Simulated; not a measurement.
Results of a calculation; reference values are marked as such.
Q: Level of theory: scalar-relativistic Kohn-Sham, LB94 model potential, spin-polarised, spherical densities, finite nucleus; open shells are filled with parallel spins first (spin-orbit coupling, left out, can overturn this in heavy ions); Fermi nuclear charge, rms radius of each element as measured or else 0.836 A^(1/3) + 0.57 fm (a radial shooting solver on a logarithmic mesh with Libxc functionals). Response by self-consistent Sternheimer equations with the Hartree and adiabatic LDA kernel, the relativistic mass of each level held fixed and spin-orbit coupling left out. For heavy and open-shell atoms this level of theory can miss by tens of per cent. Rank Sm, Mn, Ti2+, U, Bi (NIST ground configurations) by static dipole polarisability, largest first.

A: Sm 137.3, U 114.3, Mn 54.60, Bi 49.07, Ti2+ 4.442 bohr^3.

Timing: 5 timed runs behind this needed 0.47 to 2.4 s of wall time each (median 1.8 s), on one thread (processor not recorded).
